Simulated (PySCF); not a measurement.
**A small calculation by hand: oscillator strength and radiative lifetime**

C₃H₈BFO, SMILES CB(OC)CF.

Coordinates come from a PBE0-D3(BJ)/def2-SVP optimisation. The geometry has at least one imaginary mode, so it is a saddle point at that level. This is a generated structure with no PubChem entry under its InChIKey; it may be hypothetical. One conformer was computed; it need not be the lowest.

PySCF with TDA-LC-ωPBE/def2-SVPD puts the first singlet state with f over 0.02 at 8.30 eV (vertical), with the transition dipole (0.013, 0.386, -0.203) in atomic units.

Q: Find the oscillator strength, the wavelength and the radiative lifetime that this transition would have in vacuum if emission retraced absorption.

A: 
|μ|² = 0.1904 au, so |μ| = 1.11 D. ΔE = 8.30/27.211 = 0.3050 hartree. f = (2/3) ΔE |μ|² = 0.039 (the program prints 0.039).
λ = 1239.84/8.30 = 149 nm; ν = 66944 cm⁻¹.
Einstein's coefficient A = 0.6670 ν² f s⁻¹ (ν in cm⁻¹) = 1.2e8 s⁻¹, so τ = 1/A = 8.6 ns. This state is S2; the lower singlet has f = 0.000. The figure is the radiative limit of this one transition; relaxation, internal conversion, crossing to triplets and a medium change what is measured.
